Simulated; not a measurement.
A set of 12 reactions (group exchange), with CCSD(T)/CBS values in kJ/mol:

```tsv
reaction	ΔE
`CO[SiH2]S[SiH2]Cl` + `C=CNC` → `C=CN[SiH2]Cl` + `CO[SiH2]SC`	-20.4
`B[SiH2]CN` + `FBr` → `B[SiH2]Br` + `NCF`	-314.5
`O[SiH2]/C(O)=C\Cl` + CH₄ → `C/C(O)=C/Cl` + `O[SiH3]`	18.5
`[CH3][In]([NH2])[NH2]` + `F[CH2][GeH3]` → `[CH3][In]([NH2])[GeH3]` + `NCF`	-47.6
`CC(C)OBS` + `[OH][AlH][OH]` → `C[CH](C)[Al]([OH])[OH]` + `OBS`	-37.4
`O=[C](O)[GeH3]` + `C=C([SiH3])SC` → `C=[C]([SiH3])[GeH3]` + `CSC(=O)O`	-28.9
`[GeH3][N]1C=C1` + `[CH3][Al]1[CH]=[CH]1` → `[GeH3][Al]1[CH]=[CH]1` + `CN1C=C1`	11.0
`[GeH3][O][GeH3]` + `OCBCl` → `OC[B](Cl)[GeH3]` + `[OH][GeH3]`	41.4
`[SiH3]C[Se][SiH3]` + `BBC` → `BB(C)C[SiH3]` + `[SiH3][SeH]`	-65.4
`C=C(Cl)BOC` + `CBCC` → `CBBOC` + `C=C(Cl)CC`	78.8
`CO[SiH2]S[SiH2]Cl` + `CCSC` → `CO[SiH2]SC` + `CCS[SiH2]Cl`	7.5
`CCCCCCCC` + `CBr` → `CCCCCCCBr` + `CC`	-11.4
```

Calculated with an electronic-structure code (gas phase, PBE0-D4/def2-TZVP geometries, no zero-point term in ΔE). CCSD(T)/CBS adds triple-zeta CCSD(T) − MP2 to the extrapolated MP2 energy (def2 sets, frozen cores). This one scheme is used for every species. Double bonds are as drawn, so ΔE can hold a change between cis and trans. DFT in def2-TZVPP. B3LYP here is the variant with VWN-RPA as its local correlation; programs differ in this. def2 core potentials past Kr. For Br, Ge, In, Se outer-core shells are correlated without core-valence functions, which leaves a few kJ/mol of doubt a bond. Scalar relativity is left out up to krypton. One conformer a species, not always the lowest.

Task: Give the mean, mean absolute and largest difference (level minus CCSD(T)/CBS, kJ/mol) for: r2SCAN-D4, PBE0-D4, B3LYP-D4, ωB97X-V, ωB97M-V, PBE0, B3LYP, MP2/def2-TZVPP, SCS-MP2/def2-TZVPP, CCSD/def2-TZVPP, HF/def2-QZVPP, MP2/def2-QZVPP, HF/CBS(def2), MP2/CBS(def2). (An estimate is asked.)

Result: Computed: 
| level | mean | mean absolute | largest |
| --- | --- | --- | --- |
| r2SCAN-D4 | -1.1 | 2.8 | -12.4 |
| PBE0-D4 | -2.6 | 4.6 | -17.9 |
| B3LYP-D4 | 1.6 | 3.7 | -11.7 |
| ωB97X-V | 0.6 | 3.0 | 6.9 |
| ωB97M-V | 0.9 | 2.7 | -8.4 |
| PBE0 | -3.5 | 4.8 | -18.1 |
| B3LYP | -0.2 | 4.7 | -12.2 |
| MP2/def2-TZVPP | -0.1 | 3.0 | -11.5 |
| SCS-MP2/def2-TZVPP | 1.4 | 3.0 | 12.4 |
| CCSD/def2-TZVPP | -0.7 | 2.4 | 4.9 |
| HF/def2-QZVPP | -1.3 | 11.4 | -30.0 |
| MP2/def2-QZVPP | 0.2 | 3.2 | -10.5 |
| HF/CBS(def2) | -1.1 | 11.3 | 30.2 |
| MP2/CBS(def2) | -0.2 | 3.5 | -13.1 |

The largest T1 diagnostic in the set is 0.015, for `O=[C](O)[GeH3]` (customary mark 0.02).

CCSD(T)/CBS is a level of theory with its own doubt, and the functionals carry their triple-zeta basis error, so these figures describe this set and don't rank the functionals.

Wall-clock times of runs on species here (2 to 26 atoms): PBE0-D4/def2-TZVPP single point (45 runs), 0.25 to 25 s each on 2 to 6 threads, plus one NVIDIA H100 GPU for 7 of the runs; B97M-V/def2-TZVPP single point (34 runs), 1 to 18 s each on 2 to 6 threads, plus one NVIDIA H100 GPU for 4 of the runs; CCSD(T)/def2-QZVPP single point (5 runs), 3.2 s to 4.8 min each on 2 to 4 threads, plus one NVIDIA H100 GPU for one of the runs; PBE0-D4/def2-TZVP vibrational analysis (32 runs), 1.7 s to 3.9 min each on 2 to 4 threads, plus one NVIDIA H100 GPU for 2 of the runs. They ran on various AMD EPYC, Arm Neoverse and Intel Xeon processors (where recorded). Some hosts and some GPUs were shared with other jobs. The program was a development build.
